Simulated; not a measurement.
Hg+, 79 electrons, occupied as [Xe] 4f14 5d10 6s1 (the NIST ground configuration). Calculated with a radial shooting solver on a logarithmic mesh with Libxc functionals: scalar-relativistic Kohn-Sham, r2SCAN, spin-polarised, spherical densities, finite nucleus; open shells are filled with parallel spins first (spin-orbit coupling, left out, can overturn this in heavy ions); meta-GGA in the generalised Kohn-Sham scheme; Fermi nuclear charge, rms radius 5.4648 fm.

Unscreened Slater integrals over Kohn-Sham orbitals (cm^-1). They are taken over the spin-up orbitals. Empty in this configuration: 6p.

| integral | value |
|---|---|
| F0(6s,6s) | 79767 |
| F0(6s,5d) | 94253 |
| G2(6s,5d) | 22358 |
| F0(6s,5p) | 99311 |
| G1(6s,5p) | 7158.9 |
| F0(6s,4f) | 105010 |
| G3(6s,4f) | 2728.1 |
| F0(6s,6p) | 67588 |
| G1(6s,6p) | 40827 |
| F0(5d,5d) | 135020 |
| F2(5d,5d) | 69128 |
| F4(5d,5d) | 45522 |
| F0(5d,5p) | 155380 |
| F2(5d,5p) | 76016 |
| G1(5d,5p) | 91300 |
| G3(5d,5p) | 56363 |
| F0(5d,4f) | 176750 |
| F2(5d,4f) | 40223 |
| F4(5d,4f) | 18530 |
| G1(5d,4f) | 12444 |
| G3(5d,4f) | 11963 |
| G5(5d,4f) | 9642.2 |
| F0(5d,6p) | 74621 |
| F2(5d,6p) | 23096 |
| G1(5d,6p) | 10984 |
| G3(5d,6p) | 8621.1 |
| F0(5p,5p) | 189340 |
| F2(5p,5p) | 101940 |
| F0(5p,4f) | 233960 |
| F2(5p,4f) | 71988 |
| G2(5p,4f) | 26391 |
| G4(5p,4f) | 22574 |
| F0(5p,6p) | 77081 |
| F2(5p,6p) | 15883 |
| G0(5p,6p) | 2704.0 |
| G2(5p,6p) | 3594.1 |
| F0(4f,4f) | 415610 |
| F2(4f,4f) | 207550 |
| F4(4f,4f) | 132430 |
| F6(4f,4f) | 95937 |
| F0(4f,6p) | 80094 |
| F2(4f,6p) | 6861.2 |
| G2(4f,6p) | 1535.0 |
| G4(4f,6p) | 1425.2 |
| F0(6p,6p) | 60211 |
| F2(6p,6p) | 32361 |

Time and hardware: the calculation behind this took 0.25 s of wall time on one thread of Arm Neoverse V2. The host was shared, so the time is rough.
